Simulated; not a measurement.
The same ligand exchange along the group B, Ga, In.

Program: an electronic-structure code. Geometries: PBE0-D4/def2-TZVP. ΔE: electronic, gas phase. CCSD(T)/CBS adds triple-zeta CCSD(T) − MP2 to the extrapolated MP2 energy (def2 sets, frozen cores). This one scheme is used for every species. Functionals use def2-TZVPP. Elements past krypton have def2 core potentials. For Ga, In outer-core shells are correlated without core-valence functions, which leaves a few kJ/mol of doubt a bond. Scalar relativity is left out up to krypton. Each species was taken in one conformer, which may not be the lowest.

| reaction | PBE-D4 (kcal/mol) | RPA@PBE/def2-TZVPP (kcal/mol) | CCSD(T)/def2-SVP (kcal/mol) | PBE0-D4 (kcal/mol) | CCSD(T)/CBS(def2) (kcal/mol) |
| --- | --- | --- | --- | --- | --- |
| `CCB(F)S` + H–F → `CCB(F)F` + H₂S | -17.6 | -20.4 | -23.4 | -18.5 | -19.1 |
| `C[CH2][Ga]([F])[SH]` + H–F → `C[CH2][Ga]([F])[F]` + H₂S | 1.7 | -0.3 | -3.3 | 2.4 | 2.1 |
| `C[CH2][In]([F])[SH]` + H–F → `C[CH2][In]([F])[F]` + H₂S | 6.6 | 6.5 | 4.5 | 8.4 | 7.7 |

Largest T1 diagnostic: 0.015, for `C[CH2][In]([F])[F]`.

Wall times of runs on species here (2 to 11 atoms): PBE-D4/def2-TZVPP single point (8 runs), 0.2 to 5.5 s each; CCSD(T)/def2-TZVPP single point (8 runs), 0.25 s to 9.9 min each. They ran on 2 to 4 threads of Arm Neoverse V1 or Arm Neoverse V2 (where recorded). Some hosts were shared, so the times are rough. The program was a development build.
